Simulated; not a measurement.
A nudged elastic band was laid between two geometries of C$_{3}$H$_{10}$OSi (15 atoms, charge 0, multiplicity 1).

All numbers below come from RKS BHLYP-D4/6-31G*.

```json
{
 "movable images": "7",
 "climbing image": "yes",
 "spring": "5.0 eV/Å²",
 "optimiser": "quadratic models (default)",
 "start path": "through a guess of the saddle point",
 "force threshold": "0.05 eV/Å",
 "iteration limit": "59",
 "end points": "relaxed"
}
```

Initial state:

```xyz
15
Properties=species:S:1:pos:R:3
Si 0.129 0.334 -0.408
H 1.327 0.302 -1.288
O 0.616 0.094 1.154
C 1.369 -1.014 1.565
H 2.278 -1.124 0.972
C -1.049 -1.011 -0.963
C -0.679 2.013 -0.460
H 0.797 -1.939 1.493
H 1.654 -0.870 2.602
H -1.955 -1.014 -0.360
H -0.600 -2.000 -0.893
H -1.341 -0.860 -2.002
H -1.553 2.042 0.187
H 0.008 2.787 -0.127
H -1.001 2.261 -1.470
```

Final state:

```xyz
15
Properties=species:S:1:pos:R:3
Si -0.444 -0.018 0.345
H 2.835 0.030 -1.574
O -0.751 -0.259 1.961
C 0.637 -0.655 1.650
H 2.529 -0.099 -0.917
C -1.295 -1.158 -0.853
C -0.331 1.747 -0.231
H 0.806 -1.713 1.809
H 1.364 -0.037 2.163
H -1.310 -2.173 -0.466
H -0.791 -1.167 -1.818
H -2.325 -0.848 -1.023
H -1.320 2.179 -0.370
H 0.197 2.350 0.503
H 0.198 1.821 -1.179
```

Question: What changes between the two ends?

Answer: Bonds broken: Si1–H2, C4–H5. Bonds formed: Si1–C4, H2–H5. C3H10OSi becomes C3H8OSi + H2.

Question: Give the energies along the band, and the barrier.

Answer: The forces met the threshold. The highest image is number 5 of 0 to 8, 425.6 kJ/mol above the first end and 200.7 kJ/mol above the last; the last end lies 224.9 kJ/mol above the first. Beside the main top the profile has a ripple of under 15 meV (maxima at images 1, 5), which may be a very shallow well or noise. Neighbouring images differ by up to 3.9 eV, so the band resolves the path poorly. A vibrational analysis at the climbing image gives one clearly imaginary mode, 1759i cm⁻¹: a first-order saddle point. The orbitals stay closed-shell, which can raise the energy where a bond breaks towards radicals; this wasn't checked here.

```csv
image,path coordinate (Å),energy (kJ/mol),Si1–H2 (Å),C4–H5 (Å),Si1–C4 (Å)
0,0.00,0.0,1.49,1.09,2.69
1,1.27,4.2,1.49,1.09,2.69
2,2.54,3.4,1.49,1.09,2.69
3,3.81,3.0,1.49,1.09,2.71
4,5.08,49.1,1.49,1.09,2.51
5,6.34,425.6,1.83,1.59,1.97
6,7.37,252.4,2.63,2.39,1.81
7,8.40,227.3,3.34,2.99,1.81
8,9.43,224.9,3.80,3.24,1.81
```

Question: What is the geometry of the highest image?

Answer: 
```xyz
15
Properties=species:S:1:pos:R:3
Si -0.155 0.045 0.036
H 1.380 -0.235 -0.923
O -0.515 -0.145 1.638
C 0.884 -0.584 1.587
H 1.416 -0.452 0.091
C -1.081 -1.190 -0.991
C -0.156 1.844 -0.417
H 0.988 -1.630 1.856
H 1.527 0.051 2.185
H -0.703 -2.191 -0.798
H -0.986 -0.990 -2.054
H -2.134 -1.181 -0.721
H -1.070 2.315 -0.062
H 0.678 2.350 0.062
H -0.074 1.993 -1.490
```

Time of the run: 5.9 min on 2 threads of AMD EPYC 7R43 64-Core Processor (Zen 3), with other jobs on the host, peak memory 0.24 GiB.
